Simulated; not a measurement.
Basis-set series for C2H6OSi, SMILES `C[SiH]1CO1`. Total charge 0; spin multiplicity 1. All single points use the PBE0-D4/def2-TZVP geometry.

```csv
functional,basis,functions,energy (Eh),HOMO (eV),LUMO (eV)
PBE0-D4,def2-SVP,90,-444.01760,-7.31,0.52
PBE0-D4,def2-TZVPP,219,-444.30839,-7.36,0.12
ωB97M-V,def2-SVP,90,-444.21655,-9.55,2.45
ωB97M-V,def2-TZVPP,219,-444.51540,-9.63,1.84
```

Problem. Give the rows for def2-QZVPP. (Best estimate.)

Solution. Computed: 
```
functional       basis  functions  energy (Eh)  HOMO (eV)  LUMO (eV)
   PBE0-D4  def2-QZVPP        421   -444.32772      -7.39      -0.03
   ωB97M-V  def2-QZVPP        421   -444.53367      -9.65       1.45
```

Positive LUMOs are unbound and depend on the basis.

Wall time of a run on this molecule: PBE0-D4/def2-TZVP vibrational analysis, 2.3 min. It ran on 2 threads of Arm Neoverse V2. Shared host; development build.
